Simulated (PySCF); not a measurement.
## A series of derivatives of Phenyldifluoroborane

Parent skeleton `[F:1][B:2]([F:3])[c:4]1[cH:5][cH:6][cH:7][cH:8][cH:9]1`; one hydrogen on atom 6 is replaced by X. Hydrogens on one atom are averaged.

How the numbers were obtained: geometry from PBE0-D3(BJ)/def2-SVP, NMR shieldings at PBE0/pcSseg-1/GIAO, in PySCF (non-relativistic Hamiltonian, in vacuum, one conformer, rapidly exchanging positions averaged).

References, each an isolated molecule treated in the same way: ¹⁹F (σ = 177.25 ppm) against CFCl3; BF3·OEt2 for ¹¹B (σ = 100.73 ppm); ¹³C (σ = 184.41 ppm) and ¹H (σ = 31.27 ppm) against TMS.

Parent (X = H): F1/F3 -89.0, B2 25.1, C4 128.0, C5 143.3, C6 133.7, C7 140.3, C8 133.7, C9 143.3, H(C5) 8.12 ppm. Effects are Δδ = δ(X) − δ(H), positive for deshielding.

**Question.** Order these by the shift of C9, most shielded first.
A. X = F
B. X = BH2
C. X = Br
D. X = NH2

**Answer.** D (-12.6 ppm), A (-5.4 ppm), C (-2.3 ppm), B (+6.7 ppm).

Unscaled 19F shifts against computed CFCl3 carry errors that often reach 10 to 50 ppm.

Spin–orbit coupling is absent, so the carbon bonded to Br is computed too deshielded.

Timing: 6 timed runs behind this (PBE0/pcSseg-1 NMR shielding; inputs of 14 to 16 atoms) took 21 to 67 s of wall time each (median 36 s), on one thread of various Arm Neoverse processors (where recorded). Some hosts were shared with other jobs, which can slow a run.
